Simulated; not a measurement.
Reactions of CH₇FOSi₂ (`C[SiH2]O[SiH2]F`).

Program: an electronic-structure code. Geometries: PBE0-D4/def2-TZVP. ΔE: electronic, gas phase. CBS: MP2 limit from def2 TZ/QZ plus the TZ coupled-cluster correction, frozen cores. This one scheme is used for every species. DFT in def2-TZVPP. Triplets are unrestricted, without spin–orbit coupling. For Se outer-core shells are correlated without core-valence functions, which leaves a few kJ/mol of doubt a bond. Scalar relativity is left out up to krypton. Each species was taken in one conformer, which may not be the lowest.

```tsv
reaction	MP2/CBS(def2) (kJ/mol)	ωB97X-V (kJ/mol)	HF/CBS(def2) (kJ/mol)	CCSD(T)/CBS(def2) (kJ/mol)
`C[SiH2]O[SiH2]F` + H₂O → `O[SiH2]O[SiH2]F` + CH₄	-109	-109	-126	-107
`C[SiH2]O[SiH2]F` → `CO[SiH2]F` + `[SiH2]`	474	448	433	446
`C[SiH2]O[SiH2]F` + HCl → `C[SiH2]O[SiH2]Cl` + H–F	37	46	61	42
`C[SiH2]O[SiH2]F` → `C[SiH](F)[SiH2]O`	157	144	178	149
`C[SiH2]O[SiH2]F` → `C[SiH2]O` + `F[SiH]`	356	343	348	338
`C[SiH2]O[SiH2]F` + `C=O` → `C[SiH2]C=O` + `O[SiH2]F`	131	125	151	128
`C[SiH2]O[SiH2]F` + H₂ → `C[SiH2]O[SiH3]` + H–F	140	137	138	136
`C[SiH2]O[SiH2]F` + HCl → `F[SiH2]O[SiH2]Cl` + CH₄	-112	-107	-116	-107
`C[SiH2]O[SiH2]F` + `CC[SeH]` → `CC[Se][SiH2]C` + `O[SiH2]F`	42	51	77	47
`C[SiH2]O[SiH2]F` → `[CH2]` (triplet) + `F[SiH2]O[SiH3]`	500	496	334	486
```

Largest T1 diagnostic: 0.015, for `C=O`.

Wall times of runs on species here (2 to 15 atoms): PBE0-D4/def2-TZVPP single point (22 runs), 0.05 to 9.1 s each on 2 to 4 threads, plus one NVIDIA H100 GPU for one of the runs; PBE0-D4/def2-TZVP vibrational analysis (21 runs), 0.15 s to 11 min each on 2 to 4 threads. They ran on various AMD EPYC and Arm Neoverse processors (where recorded). Some hosts and some GPUs were shared with other jobs. The program was a development build.
